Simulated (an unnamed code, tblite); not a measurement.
Species of one formula, VC4Cl2O8²⁻ (doublet), each relaxed with PBE-D4/def2-SVP in the unnamed code.

The xTB rows come from tblite. Correlated methods freeze 27 core orbitals; core or outer-core shells of V are correlated, in sets that lack core-valence functions. Single mean-field runs in def2-TZVP are fitted with def2-universal-jkfit. A multiply charged anion in the gas phase is held together partly by the finite basis.

Run but left out: LDA (SPW92)/def2-TZVP (A: an occupied level 0.04 eV above an empty one).

A: At PBE-D4/def2-SVP, PBE-D4/def2-TZVP, r2SCAN-D4/def2-TZVP the highest occupied level of the charge -2 doublet lies above zero (up to 2.45 eV). It is a level of α spin, whose loss leaves a singlet; that state wasn't run at this geometry and level. The electron is either unbound and held by the finite basis, or the level is raised by self-interaction error. B: At PBE-D4/def2-SVP, PBE-D4/def2-TZVP, r2SCAN-D4/def2-TZVP the highest occupied level of the charge -2 doublet lies above zero (up to 2.53 eV). It is a level of α spin, whose loss leaves a singlet; that state wasn't run at this geometry and level. The electron is either unbound and held by the finite basis, or the level is raised by self-interaction error.

Other spin states weren't relaxed.

A: trans-[VCl2(ox)2]2- (VC₄Cl₂O₈²⁻)

B: cis-[VCl2(ox)2]2- (VC4Cl2O8²⁻)

Q: Estimate their order by electronic energy at RPA@PBE/def2-TZVP, counted from the lowest.

A: B (0.0) < A (4.7), in kcal/mol.

Q: Do the other levels pick the same lowest one?

A: All that were run do. Energies above each level's lowest (kcal/mol):

| level | A | B |
| --- | --- | --- |
| GFN1-xTB | 0.8 | 0.0 |
| GFN2-xTB | 4.6 | 0.0 |
| HF/def2-TZVP | 2.4 | 0.0 |
| PBE-D4/def2-SVP | 4.7 | 0.0 |
| PBE-D4/def2-TZVP | 4.5 | 0.0 |
| r2SCAN-D4/def2-TZVP | 4.2 | 0.0 |
| PBE0-D4/def2-SVP | 4.1 | 0.0 |
| PBE0-D4/def2-TZVP | 4.0 | 0.0 |
| RPA@PBE/def2-TZVP | 4.7 | 0.0 |
| MP2/def2-TZVP | 5.3 | 0.0 |
Point groups (tolerance 0.1 Å): A D2h, B C2. A and B have the same bonds, so they are conformers or stereoisomers.

Cost (inputs of 15 atoms), wall time on AMD EPYC 7R13: PBE-D4/def2-TZVP single point in the unnamed code (2 runs), 4.3 to 7.5 s each on one NVIDIA H100 GPU, with 2 threads; r2SCAN-D4/def2-TZVP single point in the unnamed code (2 runs), 6 to 8 s each on one NVIDIA H100 GPU, with 2 threads; PBE0-D4/def2-SVP single point in the unnamed code (2 runs), 51 to 62 s each on 2 threads. The hosts and some GPUs were shared, and the unnamed code was a development build.
